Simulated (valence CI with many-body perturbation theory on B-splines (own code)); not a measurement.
Level structure of Md²⁰⁺

Method: configuration interaction combined with many-body perturbation theory (CI+MBPT): three valence electrons over a frozen Dirac-Fock core [Xe] 4f14 5d10, a basis of 7 s, 7 p, 7 d, 7 f, 4 g, 2 h functions for each j, with the one-electron correlation potential Σ1, the two-electron term Σ2, the three-electron term Σ3, Breit, model QED; selected CI, second order for the rest, scaled by the run's own slope (own B-spline code, finite nucleus).

No measured levels were compared; by estimate terms of the open shell hold to a few per cent of their energy, and close levels can change places; configurations with another count of f electrons can be misplaced by thousands of cm⁻¹. Excitations out of the core, of the other parity, are not computed and may begin above about 119 eV (a cautious bound); beyond it only levels of the ground parity were kept, without lifetimes.

Levels 46 to 90 of 201, with energies above the lowest level, (5f5/2 6s^2) J=5/2. "Leading %" is the weight of the configuration and term that name the level; weights of strongly mixed levels are sums over their largest components and can fall short. In the jj column 3d3/2^4 stands for four electrons in 3d with j = 3/2.

| No. | Configuration | Term | J | E (cm⁻¹) | Leading % | Second component | g | Leading jj |
| --- | --- | --- | --- | --- | --- | --- | --- | --- |
| 46 | 5f3 | 4G° | 7/2 | 336770 | 64 | 26 % 5f3 4F° | 1.064 | 5f5/2^2 5f7/2 (90 %) |
| 47 | 5f3 | 2H° | 11/2 | 343710 | 44 | 30 % 5f3 2I° | 1.078 | 5f5/2^2 5f7/2 (78 %) |
| 48 | 5f3 | 4D° | 3/2 | 344450 | 41 | 32 % 5f3 2D° | 1.066 | 5f5/2^2 5f7/2 (81 %) |
| 49 | 5f3 | 4D° | 1/2 | 344540 | 52 | 47 % 5f3 2P° | 0.313 | 5f5/2^2 5f7/2 (96 %) |
| 50 | 5f3 | 4D° | 5/2 | 345170 | 40 | 37 % 5f3 2D° | 1.153 | 5f5/2^2 5f7/2 (90 %) |
| 51 | 5f3 | 2K° | 13/2 | 345640 | 62 | 32 % 5f3 4I° | 0.996 | 5f5/2 5f7/2^2 (72 %) |
| 52 | 5f3 | 4F° | 9/2 | 346270 | 42 | 24 % 5f3 2H° | 1.156 | 5f5/2 5f7/2^2 (52 %) |
| 53 | 5f3 | 4G° | 9/2 | 354120 | 50 | 34 % 5f3 2H° | 1.078 | 5f5/2 5f7/2^2 (82 %) |
| 54 | 5f3 | 2G° | 7/2 | 355540 | 47 | 40 % 5f3 4F° | 1.044 | 5f5/2 5f7/2^2 (95 %) |
| 55 | 5f3 | 2L° | 15/2 | 355870 | 53 | 44 % 5f3 4I° | 1.056 | 5f5/2 5f7/2^2 (48 %) |
| 56 | 5f3 | 2H° | 11/2 | 358250 | 72 | 19 % 5f3 2I° | 1.056 | 5f5/2 5f7/2^2 (72 %) |
| 57 | 5f3 | 2D° | 3/2 | 358720 | 34 | 28 % 5f3 4S° | 1.227 | 5f5/2 5f7/2^2 (86 %) |
| 58 | 5f3 | 2D° | 5/2 | 364520 | 73 | 15 % 5f3 4F° | 1.184 | 5f5/2 5f7/2^2 (94 %) |
| 59 | 5f3 | 2H° | 9/2 | 368450 | 59 | 17 % 5f3 4F° | 1.034 | 5f5/2 5f7/2^2 (72 %) |
| 60 | 5f3 | 4G° | 11/2 | 369050 | 51 | 30 % 5f3 2I° | 1.131 | 5f5/2 5f7/2^2 (88 %) |
| 61 | 5f3 | 2P° | 1/2 | 369220 | 52 | 47 % 5f3 4D° | 0.347 | 5f5/2 5f7/2^2 (95 %) |
| 62 | 5f3 | 4D° | 7/2 | 370600 | 84 | 10 % 5f3 2F° | 1.369 | 5f5/2 5f7/2^2 (59 %) |
| 63 | 5f3 | 2I° | 13/2 | 373110 | 89 | 10 % 5f3 2K° | 1.061 | 5f5/2 5f7/2^2 (97 %) |
| 64 | 5f3 | 2D° | 3/2 | 375050 | 45 | 34 % 5f3 4D° | 1.019 | 5f5/2 5f7/2^2 (90 %) |
| 65 | 5f3 | 2L° | 17/2 | 376600 | 100 |  | 1.057 | 5f5/2 5f7/2^2 (100 %) |
| 66 | 5f3 | 2F° | 5/2 | 380430 | 50 | 32 % 5f3 4D° | 1.014 | 5f5/2 5f7/2^2 (94 %) |
| 67 | 5f3 | 2K° | 15/2 | 382390 | 56 | 28 % 5f3 2L° | 1.051 | 5f7/2^3 (74 %) |
| 68 | 5f3 | 2G° | 9/2 | 383410 | 58 | 17 % 5f3 4F° | 1.120 | 5f7/2^3 (76 %) |
| 69 | 5f3 | 2D° | 3/2 | 395050 | 49 | 32 % 5f3 2P° | 1.070 | 5f7/2^3 (92 %) |
| 70 | 5f3 | 2F° | 7/2 | 395750 | 47 | 46 % 5f3 2G° | 1.022 | 5f5/2^2 5f7/2 (50 %) |
| 71 | 5f3 | 2H° | 11/2 | 396220 | 56 | 22 % 5f3 4G° | 1.096 | 5f7/2^3 (84 %) |
| 72 | 5f3 | 2F° | 7/2 | 396350 | 52 | 34 % 5f3 2G° | 1.069 | 5f5/2 5f7/2^2 (80 %) |
| 73 | 5f3 | 2G° | 9/2 | 398810 | 77 | 19 % 5f3 2H° | 1.076 | 5f5/2 5f7/2^2 (73 %) |
| 74 | 5f3 | 2D° | 5/2 | 404160 | 58 | 22 % 5f3 2F° | 1.127 | 5f7/2^3 (73 %) |
| 75 | 6s 6p2 | 4P | 1/2 | 404560 | 55 | 28 % 6s 6p2 2S | 2.156 | 6s 6p1/2^2 (97 %) |
| 76 | 5f2 6p | 4I° | 9/2 | 406610 | 56 | 32 % 5f2 6p 2H° | 0.823 | 5f5/2^2 6p1/2 (98 %) |
| 77 | 6s2 6p | 2P° | 3/2 | 418650 | 99 |  | 1.333 | 6s^2 6p3/2 (99 %) |
| 78 | 5f2 6p | 4G° | 5/2 | 421300 | 55 | 33 % 5f2 6p 2F° | 0.733 | 5f5/2^2 6p1/2 (93 %) |
| 79 | 5f2 6p | 2G° | 7/2 | 422080 | 38 | 36 % 5f2 6p 4H° | 0.850 | 5f5/2^2 6p1/2 (93 %) |
| 80 | 5f2 6p | 2D° | 3/2 | 430810 | 44 | 36 % 5f2 6p 4F° | 0.752 | 5f5/2^2 6p1/2 (88 %) |
| 81 | 5f3 | 2F° | 5/2 | 438810 | 94 |  | 0.871 | 5f5/2 5f7/2^2 (75 %) |
| 82 | 5f3 | 2F° | 7/2 | 438890 | 75 | 16 % 5f3 2G° | 1.110 | 5f7/2^3 (67 %) |
| 83 | 5f2 6p | 4I° | 11/2 | 440650 | 52 | 17 % 5f2 6p 2I° | 1.000 | 5f5/2 5f7/2 6p1/2 (99 %) |
| 84 | 5f2 6p | 4H° | 9/2 | 440970 | 28 | 20 % 5f2 6p 4G° | 1.036 | 5f5/2 5f7/2 6p1/2 (99 %) |
| 85 | 5f2 6p | 4G° | 7/2 | 444150 | 35 | 17 % 5f2 6p 4F° | 1.042 | 5f5/2 5f7/2 6p1/2 (98 %) |
| 86 | 5f2 6p | 4F° | 5/2 | 447820 | 34 | 23 % 5f2 6p 4D° | 1.117 | 5f5/2 5f7/2 6p1/2 (97 %) |
| 87 | 5f2 6p | 2H° | 9/2 | 453050 | 30 | 23 % 5f2 6p 4G° | 1.050 | 5f5/2 5f7/2 6p1/2 (98 %) |
| 88 | 5f2 6p | 4D° | 1/2 | 456400 | 44 | 32 % 5f2 6p 2P° | 0.739 | 5f5/2^2 6p1/2 (90 %) |
| 89 | 5f2 6p | 2F° | 7/2 | 456650 | 35 | 21 % 5f2 6p 4G° | 1.104 | 5f5/2 5f7/2 6p1/2 (97 %) |
| 90 | 5f2 6p | 2I° | 13/2 | 460600 | 37 | 28 % 5f2 6p 2K° | 1.067 | 5f5/2 5f7/2 6p1/2 (78 %) |

Where two levels of one J and parity lie close, their mixing, g and order are uncertain.

Cost: the calculation behind this took 1.7 min of wall time on one thread of Intel Xeon at 2.3 GHz. The host was shared with other jobs.
